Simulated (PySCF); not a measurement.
Spectra and structures to be paired. Method: PySCF 2.14.0, density-fitted response routines, TDDFT CAM-B3LYP/def2-SVPD, vertical, gas phase, core orbitals frozen in the response. Geometries: GFN2-xTB; one conformer of each isolated species. Triplets are in the Tamm–Dancoff approximation.

A. `CC1=CC=C[SiH2]1`
B. `CS[Si@](C)([SiH3])C#N`
C. `S=C=C([SiH2]C#CC)C#C`
D. `CC#C[SiH]1CC1`
E. `C#CCC(=C)[SiH3]`

Lowest singlet levels (six at most, fewer where fewer were computed) with oscillator strengths:

1. 222 nm (f 0.001); 214 nm (f 0.181); 204 nm (f 0.000); 192 nm (f 0.000); 186 nm (f 0.007); 185 nm (f 0.224); T1 4.50 eV
2. 290 nm (f 0.078); 220 nm (f 0.000); 206 nm (f 0.001); 202 nm (f 0.003); 194 nm (f 0.002); 180 nm (f 0.026); T1 2.58 eV
3. 192 nm (f 0.002); 188 nm (f 0.025); 181 nm (f 0.001); 177 nm (f 0.010); 173 nm (f 0.368); 168 nm (f 0.016); T1 4.33 eV
4. 496 nm (f 0.000); 263 nm (f 0.079); 233 nm (f 0.077); 229 nm (f 0.001); 226 nm (f 0.001); 220 nm (f 0.006); T1 2.22 eV
5. 245 nm (f 0.014); 218 nm (f 0.003); 197 nm (f 0.012); 189 nm (f 0.021); 184 nm (f 0.017); 182 nm (f 0.095); T1 4.73 eV

Question: Match each spectrum to its molecule.

Answer: 1 = D, 2 = A, 3 = E, 4 = C, 5 = B.
- A: S1 at 4.28 eV, HOMO→LUMO (98%); Löwdin shares by element: HOMO carbon 83% or more (atoms not listed hold the other 17%); LUMO carbon 72% or more (atoms not listed hold the other 28%); HOMO -7.61 and LUMO -0.19 eV; point group Cs, 1 of its 6 listed states under f = 0.0005.
- B: S1 at 5.06 eV, HOMO→LUMO (90%); Löwdin shares by element: HOMO sulfur 69%, silicon 12%, carbon 10% or more; LUMO silicon 33%, sulfur 21%, carbon 13% or more (atoms not listed hold the other 32%); HOMO -8.40 and LUMO 0.00 eV.
- C: S1 at 2.50 eV, HOMO→LUMO (96%); Löwdin shares by element: HOMO carbon 50% or more, sulfur 34% (atoms not listed hold the other 16%); LUMO carbon 46% or more, sulfur 39%, silicon 7%; HOMO -7.52 and LUMO -1.16 eV.
- D: S1 at 5.58 eV, HOMO→LUMO+2 (70%), HOMO→LUMO+1 (10%); Löwdin shares by element: HOMO carbon 54% or more, silicon 22% (atoms not listed hold the other 24%); LUMO carbon 41% or more, silicon 26% (atoms not listed hold the other 32%); HOMO -7.75 and LUMO 0.95 eV.
- E: S1 at 6.46 eV, HOMO-1→LUMO (43%), HOMO-1→LUMO+7 (20%); Löwdin shares by element: HOMO carbon 83% or more (atoms not listed hold the other 17%); LUMO carbon 57% or more, silicon 8%, hydrogen 6% or more (atoms not listed hold the other 29%); HOMO -9.07 and LUMO 0.72 eV.

Time and hardware: 5 timed runs behind this (TDDFT CAM-B3LYP/def2-SVPD; inputs of 14 to 16 atoms) needed 39 s to 2.3 min of wall time each (median 61 s), on one thread of Arm Neoverse N1 or Arm Neoverse V1. The hosts were shared with other jobs, which can slow a run.
